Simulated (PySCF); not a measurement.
Al(H)2(Cl)(NH3) (AlClH5N), SMILES N.[AlH2][Cl] (of its parts, which are bonded in the computed structure), neutral, multiplicity 1. The structure is a stationary point at ωB97X-D3(BJ)/def2-TZVP.

The numbers are results of ωB97X-D3(BJ)/def2-TZVP (PySCF), not measurements.

Harmonic wavenumbers (cm⁻¹): 94, 151, 386, 443, 474, 517, 609, 734, 748, 795, 1270, 1651, 1659, 1916, 1925, 3490, 3599, 3605. Rotational constants (GHz): 11.47, 3.835, 3.055; symmetry number 1.

### Question
Work out the zero-point energy and the ideal-gas rigid-rotor harmonic-oscillator thermochemistry at 298.15 K and 1 atm.

### Answer
ZPE = ½ Σ hcν = ½ × 24067 cm⁻¹ = 34.40 kcal/mol. H − E(el) = 38.59 kcal/mol. Entropy in cal/(mol K): translation 39.11, rotation 25.28, vibration 10.63, total 75.02. G − E(el) = 16.22 kcal/mol. Cp = 20.66 cal/(mol K). Modes under 150 cm⁻¹ make the vibrational entropy uncertain.
